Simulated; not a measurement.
Polarisability of the rutherfordium ion Rf3+, [Rn] 5f14 7s1, at imaginary frequency. Method: scalar-relativistic Kohn-Sham, LB94 model potential, spin-polarised, spherical densities, finite nucleus; open shells are filled with parallel spins first (spin-orbit coupling, left out, can overturn this in heavy ions); Fermi nuclear charge, rms radius 5.95 fm (estimated from 0.836 A^(1/3) + 0.57 fm); computed with a radial shooting solver on a logarithmic mesh with Libxc functionals. Response by self-consistent Sternheimer equations with the Hartree and adiabatic LDA kernel, the relativistic mass of each level held fixed and spin-orbit coupling left out.

w (hartree),alpha1(iw) (bohr^3),alpha2(iw) (bohr^5)
0.00266,13.47,855.6
0.0143,13.46,449.2
0.0360,13.38,146.5
0.0697,13.13,69.20
0.118,12.55,47.89
0.186,11.47,39.83
0.280,9.878,34.88
0.413,8.004,29.92
0.605,6.210,24.06
0.892,4.677,17.71
1.35,3.369,11.84
2.12,2.212,7.084
3.59,1.232,3.570
6.94,0.5110,1.324
17.5,0.1188,0.2701

Static values: alpha1 = 13.47 bohr^3 (1.996 angstrom^3; uncoupled 21.93), alpha2 = 885.9 bohr^5, alpha3 = 508.1 bohr^7. C6 = 85.55, C8 = 2540, triple-dipole C9 = 730.2 atomic units. One-pole (London) frequency 4 C6 / (3 alpha1^2) = 0.628 hartree, against 1.263 for minus the highest occupied eigenvalue.

Cost: the calculation behind this needed 2 s on one thread (processor not recorded).
